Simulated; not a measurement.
The numbers below are computed, except where a source is named.
The fluorine ion F+, configuration [He] 2s2 2p4 (the NIST ground configuration).

Level of theory: non-relativistic Kohn-Sham, r2SCAN, spin-polarised, spherical densities, point nucleus; open shells are filled with parallel spins first; meta-GGA in the generalised Kohn-Sham scheme (a radial shooting solver on a logarithmic mesh with Libxc functionals).

Energy parts (Ry):
total: -198.10075
kinetic: 197.66855
electron-nucleus: -464.00743
Hartree: 87.90661
exchange-correlation: -19.66848

Orbitals (lengths in bohr, moments of r in powers of bohr; <r^-3> diverges for s and p1/2):
orbital  occ.  eigenvalue (Ry)  <r^-3>     <r^4>  <1/r>
1s up       1        -50.74327       -  0.004661  8.609
1s down     1        -50.58471       -  0.004562  8.630
2s up       1         -3.75562       -     2.230  1.534
2s down     1         -3.38410       -     2.559  1.485
2p up       3         -2.27490   9.280     3.164  1.396
2p down     1         -1.88099   8.471     4.272  1.333

The highest occupied level is 2p down at -25.592 eV. The density falls to 0.001 e/bohr^3 at r = 2.72 bohr. The electron density at the nucleus is 451 e/bohr^3. The spin density at the nucleus is 0.0635 e/bohr^3 (1s -0.9346, 2s 0.9981), a Fermi contact field of 3.33 T. Virial ratio -V/T = 2.00219. For comparison, the ionisation energy in NIST's Atomic Spectra Database is 34.971 eV (measured). In exact Kohn-Sham theory the highest level is minus the ionisation energy, but local and semilocal functionals leave it too shallow, through self-interaction and a potential that decays too fast; potentials with the right tail come closer. Spin moment in Bohr magnetons: 2.

Time and hardware: the calculation behind this needed 0.06 s of wall time on one thread (processor not recorded).
